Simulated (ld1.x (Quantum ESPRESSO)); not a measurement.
## Pseudopotential generation for americium (Am): ultrasoft, PBEsol, scalar-relativistic.

ld1.x (Quantum ESPRESSO) 7.5 input, shortened:

```
&input
   title='Am', zed=95., rel=1, dft='PBESOL', iswitch=3,
   config='[Rn] 5f6 6d0 7s0 7p0'
 /
 &inputp
   pseudotype=3, tm=.true., lloc=-1, rcloc=2.35,
   nlcc=.false.
 /
8
6S  1  0   2.00   0.00  2.40  2.65  0.0
7S  2  0   0.00   0.00  2.40  2.65  0.0
6P  2  1   6.00   0.00  2.10  2.60  0.0
7P  3  1   0.00   0.00  2.10  2.60  0.0
6D  3  2   0.00   0.00  2.60  2.90  0.0
6D  3  2   0.00  -0.80  2.60  2.90  0.0
5F  4  3   6.00   0.00  1.40  1.70  0.0
5F  4  3   0.00  -1.45  1.40  1.70  0.0
 &test
   configts(1)='5f6 6s2 6p6 6d0 7s0 7p0'
 /
```

All-electron outer shells of the reference configuration (PBEsol, scalar-relativistic, ld1.x):

```json
{"shell": "5p", "level (eV)": "-261.04", "outermost node (bohr)": "0.39", "outermost maximum (bohr)": "0.67"}
{"shell": "5d", "level (eV)": "-139.30", "outermost node (bohr)": "0.41", "outermost maximum (bohr)": "0.75"}
{"shell": "6s", "level (eV)": "-77.84", "outermost node (bohr)": "0.73", "outermost maximum (bohr)": "1.26"}
{"shell": "6p", "level (eV)": "-48.77", "outermost node (bohr)": "0.83", "outermost maximum (bohr)": "1.50"}
{"shell": "5f", "level (eV)": "-29.58", "outermost node (bohr)": "0.41", "outermost maximum (bohr)": "0.95"}
{"shell": "6d", "level (eV)": "-22.92", "outermost node (bohr)": "1.00", "outermost maximum (bohr)": "2.08"}
{"shell": "7s", "level (eV)": "-22.78", "outermost node (bohr)": "1.61", "outermost maximum (bohr)": "2.88"}
{"shell": "7p", "level (eV)": "-16.30", "outermost node (bohr)": "1.98", "outermost maximum (bohr)": "3.61"}
```

(1) Is the overlap operator S = 1 + Σ q|β⟩⟨β| positive definite (Bessel basis up to 400 Ry)?

(2) Tests: 5f7 6s2 6p6 6d0 7s2 7p0; 5f7 6s2 6p6 6d0 7s1 7p0; 5f7 6s2 6p6 6d0 7s0 7p0; 5f8 6s2 6p6 6d0 7s0 7p0; 5f7 6s2 6p6 6d0 7s0 7p1; 5f7 6s2 6p6 6d1 7s0 7p0; 5f7 6s2 6p6 6d0.5 7s1.5 7p0. Which has the largest error in its energy relative to the reference configuration, and how large is it?

Answers

(1) No: its lowest eigenvalue is -0.045, in the s channel, so the generalised eigenproblem breaks down once the basis is large enough.

(2) 5f7 6s2 6p6 6d0 7s2 7p0, with -2643 meV (all-electron minus pseudo) on -40.93 eV.

An occupied level of the Bessel-basis test differs from the generator's by 0.65 Ry, so cutoffs and ghosts were not judged. Its overlap operator is not positive definite in a basis up to 400 Ry (lowest eigenvalue s -0.05), so the file is unfit for use: the generalised eigenproblem breaks down once the basis is large enough, and its test numbers describe a broken file.

The calculation behind this took 6.9 s of wall time on one thread (processor not recorded).
